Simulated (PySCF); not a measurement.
# Radial density of Cm+ (curium, charge +1)

UHF, [Rn] 5f7 7s2, high-spin 8S determinant. Computed with PySCF 2.14 in cc-pVDZ-X2C (9s8p6d4f1g, 100 functions), with the spin-free X2C one-electron Hamiltonian (Gaussian nucleus).

```json
{"r (bohr)": "0.0110", "4πr²ρ (e/bohr)": "134.7", "4πr²(ρα − ρβ)": "0.0022"}
{"r (bohr)": "0.0186", "4πr²ρ (e/bohr)": "125.6", "4πr²(ρα − ρβ)": "0.0050"}
{"r (bohr)": "0.0312", "4πr²ρ (e/bohr)": "179.3", "4πr²(ρα − ρβ)": "0.0056"}
{"r (bohr)": "0.0525", "4πr²ρ (e/bohr)": "170.6", "4πr²(ρα − ρβ)": "-0.0003"}
{"r (bohr)": "0.0884", "4πr²ρ (e/bohr)": "166.5", "4πr²(ρα − ρβ)": "0.1662"}
{"r (bohr)": "0.149", "4πr²ρ (e/bohr)": "149.4", "4πr²(ρα − ρβ)": "1.0815"}
{"r (bohr)": "0.250", "4πr²ρ (e/bohr)": "132.8", "4πr²(ρα − ρβ)": "1.6042"}
{"r (bohr)": "0.421", "4πr²ρ (e/bohr)": "68.01", "4πr²(ρα − ρβ)": "0.0559"}
{"r (bohr)": "0.707", "4πr²ρ (e/bohr)": "41.66", "4πr²(ρα − ρβ)": "5.2618"}
{"r (bohr)": "1.19", "4πr²ρ (e/bohr)": "17.08", "4πr²(ρα − ρβ)": "5.8533"}
{"r (bohr)": "2.00", "4πr²ρ (e/bohr)": "4.926", "4πr²(ρα − ρβ)": "1.0700"}
{"r (bohr)": "3.37", "4πr²ρ (e/bohr)": "0.9099", "4πr²(ρα − ρβ)": "0.0240"}
{"r (bohr)": "5.66", "4πr²ρ (e/bohr)": "0.1746", "4πr²(ρα − ρβ)": "-0.0066"}
{"r (bohr)": "9.52", "4πr²ρ (e/bohr)": "0.0001851", "4πr²(ρα − ρβ)": "-0.0001"}
```

Densities and radii are taken from the X2C orbitals without a picture-change correction, which distorts them close to the nucleus.

Spin-orbit coupling, which splits the p, d and f shells strongly at this Z, is absent.

Problem. Where is the radial spin density 4πr²(ρα − ρβ) most negative, and why is it negative at all?

Solution. Around r = 5.66 bohr, down to -0.0066 e/bohr: exchange with the open shell polarises the paired shells in an unrestricted calculation.
